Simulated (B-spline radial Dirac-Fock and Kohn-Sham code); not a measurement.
# Md: input and output of one calculation

ΔSCF core binding energies without Breit or QED terms, calculated with a B-spline atomic structure program.

Input (task.json):

```json
{"items": [{"Z": 101, "q": 0, "cfg": [[1, 0, 2], [2, 0, 2], [2, 1, 6], [3, 0, 2], [3, 1, 6], [3, 2, 10], [4, 0, 2], [4, 1, 6], [4, 2, 10], [4, 3, 14], [5, 0, 2], [5, 1, 6], [5, 2, 10], [5, 3, 13], [6, 0, 2], [6, 1, 6], [7, 0, 2]], "A": 258, "rrms": 5.8921, "do": "settings", "holes": ["K", "L3", "M5"],
  "settings": [{"rel": "dirac", "method": "hf", "nuc": "fermi", "radius_factor": 1.0, "rmax": 45.0, "h": 0.12, "order": 8, "points": 10, "c_factor": 1.0, "maxit": 60, "damp": 0.5, "ndamp": 3, "tol": 1e-08}]}]}
```

Command: `python xray2_run.py task.json out`

Ground-state iterations:

```
iter   energy (Ha)        error
   1   -35789.14514182  2.26e+00
   2   -35765.50324246  2.65e-01
   3   -35787.96927767  1.95e-01
   4   -35792.74048566  3.61e-02
   5   -35792.92489884  1.61e-02
   6   -35792.94483317  7.01e-03
   7   -35792.94966471  1.48e-03
   8   -35792.95042721  7.83e-04
   9   -35792.95053047  9.66e-05
  10   -35792.95053484  1.61e-05
  11   -35792.95053495  3.32e-06
  12   -35792.95053495  4.15e-07
```

The ground state converged in 12 iterations, with total energy -35792.95053 Ha, virial ratio 1.77201 and highest orbital energy -5.62 eV. ΔSCF binding energies: K (1s) 146553.6 eV, L3 (2p3/2) 21439.4 eV, M5 (3d5/2) 4631.0 eV.
